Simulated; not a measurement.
All-electron atom: Np60+ in [Ar] 3d10 4s2 4p3 (the NIST ground configuration). Method: Dirac Kohn-Sham, relativistic LDA (MacDonald-Vosko exchange, VWN5 correlation), spin-unpolarised, spherical densities, finite nucleus; open shells fill j = l - 1/2 first; Fermi nuclear charge, rms radius 5.7436 fm; computed with a radial shooting solver on a logarithmic mesh with Libxc functionals.

Unscreened Slater integrals over Kohn-Sham orbitals (cm^-1). Large and small components are both included.

integral           value
F0(4p3/2,4p3/2)   649630
F2(4p3/2,4p3/2)   333540
F0(4p3/2,4p1/2)   675730
G2(4p3/2,4p1/2)   327270
F0(4p3/2,4s1/2)   669340
G1(4p3/2,4s1/2)   437800
F0(4p3/2,3d5/2)   822250
F2(4p3/2,3d5/2)   242910
G1(4p3/2,3d5/2)    77336
G3(4p3/2,3d5/2)    79142
F0(4p1/2,4p1/2)   707450
F0(4p1/2,4s1/2)   699340
G1(4p1/2,4s1/2)   459080
F0(4p1/2,3d5/2)   880100
G3(4p1/2,3d5/2)    90271
F0(4s1/2,4s1/2)   692300
F0(4s1/2,3d5/2)   861730
G2(4s1/2,3d5/2)    85541
F0(3d5/2,3d5/2)  1470900
F2(3d5/2,3d5/2)   757320
F4(3d5/2,3d5/2)   489120

Timing: the calculation behind this took 0.08 s on one thread (processor not recorded).
